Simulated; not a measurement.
## One elementary step

Start structure (C$_{2}$H$_{9}$AlO$_{2}$, closed shell), relaxed at PBE0-D4/def2-TZVP:

Al1  (0.163, -0.171, 0.094)
C2  (0.344, 1.622, 0.875)
C3  (-1.415, -1.274, 0.458)
O4  (1.660, -1.005, -0.274)
H5  (0.318, 1.194, -2.081)
O6  (0.161, 0.266, -1.877)
H7  (1.239, 2.149, 0.527)
H8  (0.424, 1.565, 1.966)
H9  (-0.521, 2.262, 0.667)
H10  (-1.495, -2.127, -0.223)
H11  (-2.342, -0.698, 0.370)
H12  (-1.396, -1.679, 1.476)
H13  (1.862, -1.884, 0.037)
H14  (0.999, -0.217, -2.016)
(Å)

The step: C₂H₇AlO ([CH3][Al]([CH3])[OH]) + H₂O → CH₅AlO₂ ([CH3][Al]([OH])[OH]) + CH₄; bonds formed: C2–H5; dative contacts that become bonds: Al1–O6; bonds broken: Al1–C2, H5–O6. Computed with an electronic-structure code (basis: def2-TZVPP and def2-QZVPP); correlated methods freeze the cores. Extrapolation: Hartree–Fock as exp(−7.88 √X), correlation as X^−2.97. Energies below are by CCSD(T) at an estimated basis limit (MP2 extrapolated from triple and quadruple zeta, plus CCSD(T) − MP2 in triple zeta).

Problem. What are the electronic barrier and the energy of the step, from the start structure to the end structure? (Judge from chemistry; the value comes from the calculation.)

Solution. Computed: Barrier 19.05 kcal/mol; step energy -17.82 kcal/mol (downhill); reverse barrier, their difference, 36.87 kcal/mol. Barrier and step energy count from the start structure, the reverse barrier from the end structure.

The saddle point: One imaginary mode of 1189i cm⁻¹.
| pair | start (Å) | saddle (Å) | end (Å) |
| --- | --- | --- | --- |
| Al1–O6 | 2.02 | 1.87 | 1.70 |
| C2–H5 | 2.99 | 1.49 | 1.09 |
| Al1–C2 | 1.96 | 2.12 | 3.12 |
| H5–O6 | 0.96 | 1.19 | 2.79 |

Zero-point energy (harmonic, PBE0-D4): ZPE is 69.08 kcal/mol at the start and 66.50 kcal/mol at the saddle, so the barrier goes from 19.05 to 16.47 kcal/mol.

First-order rate constant out of the start structure at 498 K by transition-state theory, with harmonic vibrational free energies alone and no tunnelling: ΔA‡ = 17.42 kcal/mol, so k = (kB T/h) exp(−ΔA‡/kB T) ≈ 10^5 s⁻¹ (an order of magnitude at best: rotation, the number of equivalent paths and anharmonicity are left out).

The T1 diagnostic stays at or below 0.012.

The step is the kind of ligand exchange by which a precursor binds to a hydroxyl group, or is hydrolysed, in atomic layer deposition of oxides.

Labels in which every atom is bracketed show which atoms are joined, not bond orders.

For scale, one of the runs: CCSD(T)/def2-TZVPP, 292 basis functions, launched by `dft run in.yaml --threads 8 --pin off --events-out ev --progress --plain --max-ram 19148MiB`. The run took 3.2 min on 8 CPU threads of an Intel Xeon (shared host), with 9.6 GiB of host memory at its peak.
